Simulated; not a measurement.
Reactions of CH$_{5}$F$_{2}$GeN (`C[NH][GeH]([F])[F]`).

Computed with an electronic-structure code on PBE0-D4/def2-TZVP structures; ΔE is electronic, products minus reactants. CCSD(T)/CBS adds triple-zeta CCSD(T) − MP2 to the extrapolated MP2 energy (def2 sets, frozen cores). This one scheme is used for every species, atoms too. Functionals use def2-TZVPP. Open shells (•) are unrestricted, without spin–orbit coupling. Spin–orbit coupling would lower the free atoms: a little for Cl. def2 core potentials past Kr. For Ge, In, K, Se, Sn outer-core shells are correlated without core-valence functions, so the limit isn't a true one: a few kJ/mol of doubt a bond, and 10 to 20 or more in all where bonds break to atoms. Scalar relativity is left out up to krypton. Each species was taken in one conformer, which may not be the lowest.

```json
{"reaction": "`C[NH][GeH]([F])[F]` + `F[Si](F)(F)[SeH]` → `[F][GeH]([F])[SeH]` + `CN[Si](F)(F)F`", "B2PLYP (kcal/mol)": "-13.1", "CCSD(T)/CBS(def2) (kcal/mol)": "-11.7"}
{"reaction": "`C[NH][GeH]([F])[F]` + `N=C=CCF` → `[F][GeH]([F])[F]` + `CNCC=C=N`", "B2PLYP (kcal/mol)": "-16.4", "CCSD(T)/CBS(def2) (kcal/mol)": "-16.3"}
{"reaction": "`C[NH][GeH]([F])[F]` + H₂ → `[F][GeH2][F]` + CH₃NH₂", "B2PLYP (kcal/mol)": "1.5", "CCSD(T)/CBS(def2) (kcal/mol)": "3.3"}
{"reaction": "`C[NH][GeH]([F])[F]` + `C[O][K]` → `C[NH][GeH]([F])[O]C` + `[F][K]`", "B2PLYP (kcal/mol)": "-8.8", "CCSD(T)/CBS(def2) (kcal/mol)": "-10.3"}
{"reaction": "`C[NH][GeH]([F])[F]` + `C[O][InH2]` → `C[O][GeH]([F])[F]` + `C[NH][InH2]`", "B2PLYP (kcal/mol)": "-1.5", "CCSD(T)/CBS(def2) (kcal/mol)": "-1.1"}
{"reaction": "`C[NH][GeH]([F])[F]` + `C=C[CH2][SnH3]` → `C=C[CH2][GeH]([F])[F]` + `C[NH][SnH3]`", "B2PLYP (kcal/mol)": "5.3", "CCSD(T)/CBS(def2) (kcal/mol)": "5.2"}
{"reaction": "`C[NH][GeH]([F])[F]` + CH₃OH → `C[O][GeH]([F])[F]` + CH₃NH₂", "B2PLYP (kcal/mol)": "-5.8", "CCSD(T)/CBS(def2) (kcal/mol)": "-4.7"}
{"reaction": "`C[NH][GeH]([F])[F]` + Cl• → `C[NH][Ge]([F])[F]`• + HCl", "B2PLYP (kcal/mol)": "-18.9", "CCSD(T)/CBS(def2) (kcal/mol)": "-16.2"}
```

Largest T1 diagnostic: 0.017, for `C[O][InH2]`.

Wall times of runs on species here (2 to 14 atoms): PBE0-D4/def2-TZVPP single point (22 runs), 0.05 to 16 s each on 2 to 4 threads, plus one NVIDIA H100 GPU for 2 of the runs; PBE0-D4/def2-TZVP vibrational analysis (20 runs), 0.15 s to 13 min each on 2 to 4 threads, plus one NVIDIA H100 GPU for one of the runs. They ran on various AMD EPYC, Arm Neoverse and Intel Xeon processors (where recorded). Some hosts and some GPUs were shared, so the times are rough. The program was a development build.
